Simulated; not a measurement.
Values are calculated unless marked as measured or tabulated.
Es+, configuration [Rn] 5f11 7s1.

Level of theory: scalar-relativistic Kohn-Sham, PBE, spin-unpolarised, spherical densities, point nucleus; hard spherical wall at 10 bohr (a radial shooting solver on a logarithmic mesh with Libxc functionals).

Energy parts (Ry):
part                        energy
total                  -67661.5625
kinetic                 82664.7097
electron-nucleus      -174104.6415
Hartree                 24859.1294
exchange-correlation    -1080.7601

Orbitals (lengths in bohr, moments of r in powers of bohr; <r^-3> diverges for s and p1/2; r(max) is where P^2 peaks):
[
 {"orbital": "1s", "occ.": "2", "eigenvalue (Ry)": "-10244.44", "<r>": "0.01216", "r(max)": "0.007034", "<r^-3>": "-", "<1/r>": "142.0"},
 {"orbital": "2s", "occ.": "2", "eigenvalue (Ry)": "-1971.675", "<r>": "0.05104", "r(max)": "0.04287", "<r^-3>": "-", "<1/r>": "33.45"},
 {"orbital": "2p", "occ.": "6", "eigenvalue (Ry)": "-1588.125", "<r>": "0.04873", "r(max)": "0.03757", "<r^-3>": "65430", "<1/r>": "26.56"},
 {"orbital": "3s", "occ.": "2", "eigenvalue (Ry)": "-509.5016", "<r>": "0.1320", "r(max)": "0.1221", "<r^-3>": "-", "<1/r>": "12.21"},
 {"orbital": "3p", "occ.": "6", "eigenvalue (Ry)": "-404.9592", "<r>": "0.1382", "r(max)": "0.1269", "<r^-3>": "16340", "<1/r>": "10.31"},
 {"orbital": "3d", "occ.": "10", "eigenvalue (Ry)": "-325.2152", "<r>": "0.1262", "r(max)": "0.1042", "<r^-3>": "1685", "<1/r>": "9.473"},
 {"orbital": "4s", "occ.": "2", "eigenvalue (Ry)": "-135.5029", "<r>": "0.2837", "r(max)": "0.2709", "<r^-3>": "-", "<1/r>": "5.348"},
 {"orbital": "4p", "occ.": "6", "eigenvalue (Ry)": "-101.5112", "<r>": "0.3093", "r(max)": "0.2936", "<r^-3>": "4467", "<1/r>": "4.593"},
 {"orbital": "4d", "occ.": "10", "eigenvalue (Ry)": "-71.13629", "<r>": "0.3197", "r(max)": "0.2961", "<r^-3>": "425.9", "<1/r>": "4.144"},
 {"orbital": "4f", "occ.": "14", "eigenvalue (Ry)": "-40.22093", "<r>": "0.3100", "r(max)": "0.2536", "<r^-3>": "97.98", "<1/r>": "3.805"},
 {"orbital": "5s", "occ.": "2", "eigenvalue (Ry)": "-31.33506", "<r>": "0.5772", "r(max)": "0.5524", "<r^-3>": "-", "<1/r>": "2.467"},
 {"orbital": "5p", "occ.": "6", "eigenvalue (Ry)": "-20.49134", "<r>": "0.6550", "r(max)": "0.6188", "<r^-3>": "1142", "<1/r>": "2.095"},
 {"orbital": "5d", "occ.": "10", "eigenvalue (Ry)": "-10.15530", "<r>": "0.7579", "r(max)": "0.6906", "<r^-3>": "91.16", "<1/r>": "1.757"},
 {"orbital": "5f", "occ.": "11", "eigenvalue (Ry)": "-0.82638", "<r>": "1.153", "r(max)": "0.8470", "<r^-3>": "10.46", "<1/r>": "1.173"},
 {"orbital": "6s", "occ.": "2", "eigenvalue (Ry)": "-4.77191", "<r>": "1.275", "r(max)": "1.162", "<r^-3>": "-", "<1/r>": "1.041"},
 {"orbital": "6p", "occ.": "6", "eigenvalue (Ry)": "-2.29851", "<r>": "1.629", "r(max)": "1.420", "<r^-3>": "166.7", "<1/r>": "0.7925"},
 {"orbital": "6d", "occ.": "0", "eigenvalue (Ry)": "-0.46416", "<r>": "3.018", "r(max)": "2.241", "<r^-3>": "4.119", "<1/r>": "0.4247"},
 {"orbital": "6f", "occ.": "0", "eigenvalue (Ry)": "0.03725", "<r>": "6.027", "r(max)": "6.135", "<r^-3>": "0.1355", "<1/r>": "0.1861"},
 {"orbital": "7s", "occ.": "1", "eigenvalue (Ry)": "-0.69433", "<r>": "3.523", "r(max)": "3.059", "<r^-3>": "-", "<1/r>": "0.3530"},
 {"orbital": "7p", "occ.": "0", "eigenvalue (Ry)": "-0.36883", "<r>": "4.729", "r(max)": "4.289", "<r^-3>": "14.54", "<1/r>": "0.2568"}
]

The highest occupied level is 7s at -9.447 eV. The pressure on the wall is 0.00585 GPa. The density falls to 0.001 e/bohr^3 at r = 4.38 bohr.

The run behind this took 0.2 s of wall time on one thread (processor not recorded).
